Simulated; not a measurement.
Correlation energies from several functionals, in hartree. Species: Ag [Kr] 4d10 5s1; Mg [Ne] 3s2; Hg+ [Xe] 4f14 5d10 6s1; Ca [Ar] 4s2. Calculated with a radial shooting solver on a logarithmic mesh with Libxc functionals: non-relativistic Kohn-Sham, LDA (Slater exchange, Perdew-Wang correlation), spin-polarised, spherical densities, point nucleus. Every spin shell is full or empty, so the densities are truly spherical. Functionals are evaluated on that one density, not self-consistently.

functional	Ag	Mg	Hg+	Ca
PW92	-4.4411	-0.88730	-8.2784	-1.5762
VWN5	-4.4608	-0.89142	-8.3123	-1.5832
PZ	-4.4386	-0.88472	-8.2845	-1.5738
Wigner	-2.4924	-0.60485	-4.2709	-1.0194
Chachiyo	-4.3808	-0.87014	-8.1877	-1.5488
PBE	-2.4714	-0.40822	-4.8762	-0.77263
PBEsol	-2.7997	-0.48288	-5.4560	-0.89957
LYP	-2.3654	-0.46093	-4.3128	-0.83307
P86	-2.8005	-0.46250	-5.4741	-0.88832
PW91	-2.6694	-0.44786	-5.2301	-0.84569
OP (B88)	-2.2946	-0.44371	-4.2311	-0.79646
TPSS	-2.4723	-0.41280	-4.8727	-0.77813

Cost: 4 timed runs behind this took 0.19 to 0.42 s of wall time each, on one thread (processor not recorded).
